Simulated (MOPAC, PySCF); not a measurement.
C₄H₈O, SMILES `CC(C)C=O` (C–C–C–O torsion 119°), neutral singlet in the gas phase. 

Z-matrix (Å, degrees):
```
C
H 1 1.0933
C 1 1.5036 2 107.13
O 3 1.1993 1 125.63 2 0.01
H 3 1.1164 4 120.41 1 -180.00
C 1 1.5252 2 110.10 3 -118.45
H 6 1.0919 1 111.57 2 55.64
H 6 1.0922 7 108.17 1 121.47
H 6 1.0942 7 108.12 8 116.29
C 1 1.5253 2 110.10 3 118.40
H 10 1.0919 1 111.58 2 -55.62
H 10 1.0922 11 108.18 1 -121.47
H 10 1.0942 11 108.11 12 -116.29
```
Charge 0, multiplicity 1.

All levels are single points at this geometry (PBE0-D3(BJ)/def2-TZVP); Pople sets use spherical d functions. Orbital energies aren't observables, and empty levels follow the basis.

BP86/6-31G* in PySCF gives dipole (D) = 2.62.

**Question.** Estimate the dipole (D) from each of these levels: TPSSh-D3(BJ)/def2-TZVP in PySCF; B3LYP/6-311+G** in PySCF; B3LYP/6-31G* in PySCF; HF/3-21G in PySCF; PM7 in MOPAC.

**Answer.** 
| level | dipole (D) |
|---|---|
| TPSSh-D3(BJ)/def2-TZVP in PySCF | 2.86 |
| B3LYP/6-311+G** in PySCF | 3.04 |
| B3LYP/6-31G* in PySCF | 2.72 |
| HF/3-21G in PySCF | 3.06 |
| PM7 in MOPAC | 3.19 |
